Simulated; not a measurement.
Q: These are the eigenvalues of the occupied orbitals of an atom or ion with whole-number occupations (eV). All-electron calculation, Dirac Kohn-Sham, PBEsol, spin-unpolarised, spherical densities, finite nucleus; Fermi nuclear charge, rms radius of each element as measured or else 0.836 A^(1/3) + 0.57 fm. Program: a radial shooting solver on a logarithmic mesh with Libxc functionals.

| orbital | eigenvalue |
|---|---|
| 1s1/2 | -106729.4 |
| 2s1/2 | -19690.32 |
| 2p1/2 | -18983.50 |
| 2p3/2 | -15735.73 |
| 3s1/2 | -4914.381 |
| 3p1/2 | -4589.634 |
| 3p3/2 | -3848.143 |
| 3d3/2 | -3321.095 |
| 3d5/2 | -3168.038 |
| 4s1/2 | -1225.640 |
| 4p1/2 | -1080.234 |
| 4p3/2 | -890.1975 |
| 4d3/2 | -655.0250 |
| 4d5/2 | -619.7824 |
| 4f5/2 | -311.5047 |
| 4f7/2 | -302.6278 |
| 5s1/2 | -268.3498 |
| 5p1/2 | -213.4756 |
| 5p3/2 | -170.7451 |
| 5d3/2 | -90.4985 |
| 5d5/2 | -84.3152 |
| 6s1/2 | -47.4195 |
| 6p1/2 | -32.1090 |
| 6p3/2 | -25.2526 |
| 7s1/2 | -9.2982 |

Which element is it, and in what charge state? The configuration may be excited. Open shells, if any, fill j = l - 1/2 first.

A: Z = 89, actinium, charge +1: Ac+ in [Rn] 7s2. The list shows which subshells hold electrons but not how many an open one holds; the 1s level, -3922.2 hartree, gives Z - s = 88.6 by -(Z - s)^2/2, which with screening and relativity narrows Z to a few neighbours, and the depths of the outer levels then fix element, charge and occupations together.

Cost: the run behind this took 0.19 s on one thread (processor not recorded).
